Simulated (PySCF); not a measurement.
Isomers of C7H9FO2.

All values: PBE0/pcSseg-1 (PySCF) at GFN2-xTB geometries, gas phase, one conformer each.

(1) Rank by HOMO–LUMO gap, lowest first.
A. `[CH2:1]=[CH:2][C@@:3]1([O:4][CH3:5])[CH2:6][C@H:7]1[C:8](=[O:9])[F:10]` with C1–C2–C3–O4 16°, C2–C3–O4–C5 77°, C6–C7–C8–O9 22°
B. `[CH3:1][O:2][C:3](=[O:4])[CH2:5][C:6]#[C:7][C@H:8]([CH3:9])[F:10]` with C1–O2–C3–O4 -1°, O2–C3–C5–C6 -86°
C. `[CH:1]#[C:2][C@@H:3]1[CH2:4][O:5][C@@H:6]([F:7])[O:8][C@@H:9]1[CH3:10]` with C2–C3–C4–O5 -68°, C3–C4–O5–C6 -53°, C4–O5–C6–F7 -70°, O5–C6–O8–C9 -54°
D. `[CH3:1][CH2:2][C:3]1=[C:4]([CH2:5][F:6])[O:7][CH:8]=[CH:9][O:10]1` with C1–C2–C3–C4 96°, C3–C4–C5–F6 -58°
E. `[CH3:1][CH:2]=[C:3]=[CH:4][C@@H:5]([F:6])[O:7][C:8]([CH3:9])=[O:10]` with C3–C4–C5–F6 111°, C4–C5–O7–C8 147°, C5–O7–C8–C9 174°
F. `[CH3:1][C@H:2]1[CH:3]=[CH:4][O:5][C:6]([O:7][CH2:8][F:9])=[CH:10]1` with O5–C6–O7–C8 -3°, C6–O7–C8–F9 -179°

(2) Rank by the lowest IAO charge on any atom, lowest value first.
A. `[CH:1]#[C:2][C@@H:3]1[CH2:4][O:5][C@@H:6]([F:7])[O:8][C@@H:9]1[CH3:10]` with C2–C3–C4–O5 -68°, C3–C4–O5–C6 -53°, C4–O5–C6–F7 -70°, O5–C6–O8–C9 -54°
B. `[CH2:1]=[CH:2][C@@:3]1([O:4][CH3:5])[CH2:6][C@H:7]1[C:8](=[O:9])[F:10]` with C1–C2–C3–O4 16°, C2–C3–O4–C5 77°, C6–C7–C8–O9 22°
C. `[CH3:1][CH:2]=[C:3]=[CH:4][C@@H:5]([F:6])[O:7][C:8]([CH3:9])=[O:10]` with C3–C4–C5–F6 111°, C4–C5–O7–C8 147°, C5–O7–C8–C9 174°
D. `[CH3:1][O:2][C:3](=[O:4])[CH2:5][C:6]#[C:7][C@H:8]([CH3:9])[F:10]` with C1–O2–C3–O4 -1°, O2–C3–C5–C6 -86°

(3) Rank by HOMO energy, lowest first.
A. `[CH3:1][CH2:2][C:3]1=[C:4]([CH2:5][F:6])[O:7][CH:8]=[CH:9][O:10]1` with C1–C2–C3–C4 96°, C3–C4–C5–F6 -58°
B. `[CH:1]#[C:2][C@@H:3]1[CH2:4][O:5][C@@H:6]([F:7])[O:8][C@@H:9]1[CH3:10]` with C2–C3–C4–O5 -68°, C3–C4–O5–C6 -53°, C4–O5–C6–F7 -70°, O5–C6–O8–C9 -54°
C. `[CH3:1][C@H:2]1[CH:3]=[CH:4][O:5][C:6]([O:7][CH2:8][F:9])=[CH:10]1` with O5–C6–O7–C8 -3°, C6–O7–C8–F9 -179°
D. `[CH3:1][O:2][C:3](=[O:4])[CH2:5][C:6]#[C:7][C@H:8]([CH3:9])[F:10]` with C1–O2–C3–O4 -1°, O2–C3–C5–C6 -86°

Results:

(1) D (5.27 eV), F (6.24 eV), A (6.77 eV), E (7.41 eV), B (7.59 eV), C (8.60 eV).

(2) C (-0.477 e), D (-0.457 e), A (-0.425 e), B (-0.403 e).

(3) B (-7.81 eV), D (-7.65 eV), C (-6.14 eV), A (-5.58 eV).

All values together:

| SMILES | μ (D) | HOMO (eV) | LUMO (eV) | lowest IAO charge (e) | highest IAO charge (e) | lowest Hirshfeld charge (e) | highest Hirshfeld charge (e) |
| --- | --- | --- | --- | --- | --- | --- | --- |
| C#C[C@@H]1CO[C@@H](F)O[C@@H]1C | 2.31 | -7.81 | 0.78 | -0.425 (C) | +0.497 (C) | -0.143 (F) | +0.181 (C) |
| CCC1=C(CF)OC=CO1 | 1.05 | -5.58 | -0.31 | -0.415 (C) | +0.178 (H) | -0.119 (C/O) | +0.065 (H) |
| COC(=O)CC#C[C@H](C)F | 0.65 | -7.65 | -0.06 | -0.457 (O) | +0.534 (C) | -0.258 (O) | +0.220 (C) |
| C[C@H]1C=COC(OCF)=C1 | 2.86 | -6.14 | 0.10 | -0.418 (C) | +0.363 (C) | -0.122 (C) | +0.135 (C) |
| C=C[C@@]1(OC)C[C@H]1C(=O)F | 3.95 | -7.53 | -0.77 | -0.403 (O) | +0.613 (C) | -0.224 (O) | +0.236 (C) |
| CC=C=C[C@@H](F)OC(C)=O | 2.45 | -7.72 | -0.30 | -0.477 (C) | +0.537 (C) | -0.250 (O) | +0.226 (C) |

Conformers: `[CH:1]#[C:2][C@@H:3]1[CH2:4][O:5][C@@H:6]([F:7])[O:8][C@@H:9]1[CH3:10]` with C2–C3–C4–O5 -68°, C3–C4–O5–C6 -53°, C4–O5–C6–F7 -70°, O5–C6–O8–C9 -54°; `[CH3:1][CH2:2][C:3]1=[C:4]([CH2:5][F:6])[O:7][CH:8]=[CH:9][O:10]1` with C1–C2–C3–C4 96°, C3–C4–C5–F6 -58°; `[CH3:1][O:2][C:3](=[O:4])[CH2:5][C:6]#[C:7][C@H:8]([CH3:9])[F:10]` with C1–O2–C3–O4 -1°, O2–C3–C5–C6 -86°; `[CH3:1][C@H:2]1[CH:3]=[CH:4][O:5][C:6]([O:7][CH2:8][F:9])=[CH:10]1` with O5–C6–O7–C8 -3°, C6–O7–C8–F9 -179°; `[CH2:1]=[CH:2][C@@:3]1([O:4][CH3:5])[CH2:6][C@H:7]1[C:8](=[O:9])[F:10]` with C1–C2–C3–O4 16°, C2–C3–O4–C5 77°, C6–C7–C8–O9 22°; `[CH3:1][CH:2]=[C:3]=[CH:4][C@@H:5]([F:6])[O:7][C:8]([CH3:9])=[O:10]` with C3–C4–C5–F6 111°, C4–C5–O7–C8 147°, C5–O7–C8–C9 174°.

Time and hardware: 6 timed runs behind this (PBE0/pcSseg-1 NMR shielding; inputs of 19 atoms) took 39 s to 2 min of wall time each (median 46 s), on one thread of Intel Xeon Platinum 8259CL or Intel Xeon at 2.5 GHz (where recorded). Some hosts were shared with other jobs, which can slow a run.
